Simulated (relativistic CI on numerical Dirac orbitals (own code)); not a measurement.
## Th71+: sensitivity of the levels to the model

Base calculation: Dirac-Coulomb-Breit CI, orbitals from a KLI potential per configuration, a model potential for QED, unscaled Slater integrals.

Configuration list (outside the closed core [Ne]): 3s2 3p6 3d, 3s2 3p5 3d2, 3s 3p6 3d2, 3s2 3p6 4s, 3s2 3p6 4p, 3s2 3p6 4d, 3s2 3p5 3d 4s, 3s2 3p6 4f, 3s2 3p5 3d 4p, 3p6 3d3, 3p5 3d4, 3p5 3d3 4s. Double excitations out of closed p, d and f shells are left out; levels of such configurations are missing from the list, as are those of other unlisted configurations, and high levels can miss mixing partners. These lack a partner that the ground configuration has and come out too high: 3s2 3p5 3d 4p.

Variants: (1) configuration mixing switched off. Shifts of the energy above 3s2 3p6 3d 2D_3/2, in eV, for the lowest level and the first level of each name with at least 55 % of one term (blank where a level changes its place among those of its configuration and J or its character, or is not in the variant):

| Level | Base | Δ(1) |
| --- | --- | --- |
| 3s2 3p6 3d 2D_3/2 | 0.00 | 0.00 |
| 3s2 3p6 3d 2D_5/2 | 192.51 | -0.01 |
| 3s2 3p5 3d2 4D°_1/2 | 333.70 | -0.57 |
| 3s2 3p5 3d2 4G°_9/2 | 517.46 | -0.57 |
| 3s2 3p5 3d2 2H°_11/2 | 531.29 | -0.57 |
| 3s2 3p5 3d2 2G°_9/2 | 554.43 | -0.57 |
| 3s2 3p5 3d2 2F°_5/2 | 587.64 | -0.28 |
| 3s2 3p5 3d2 2P°_1/2 | 595.30 | -0.55 |
| 3s2 3p5 3d2 4G°_11/2 | 708.91 | -0.57 |
| 3s 3p6 3d2 4F_3/2 | 1535.87 | -0.71 |
| 3s 3p6 3d2 4F_7/2 | 1723.99 | -0.70 |
| 3s 3p6 3d2 4P_3/2 | 1737.98 | -0.72 |
| 3s 3p6 3d2 2G_9/2 | 1745.14 | -0.62 |
| 3s 3p6 3d2 2F_5/2 | 1749.30 | -0.60 |

At this charge energies of transitions that change n are usually good to better than 1 %, and those within a shell (Δn = 0) to a few per cent.

Ionisation energy from the two ground configurations alone: base 8722.31 eV. The NIST ASD value (theoretical) is 8720 eV.

LS names give the leading component of a level, which can be under half, so a name can repeat, a term be missing and a line seem to break the LS rules.

Time and hardware: of two timed runs behind this, the shorter took 0.34 s of wall time and the longer 0.36 s, on one thread of Intel Xeon 6975P-C (Granite Rapids). The hosts were shared with other jobs.
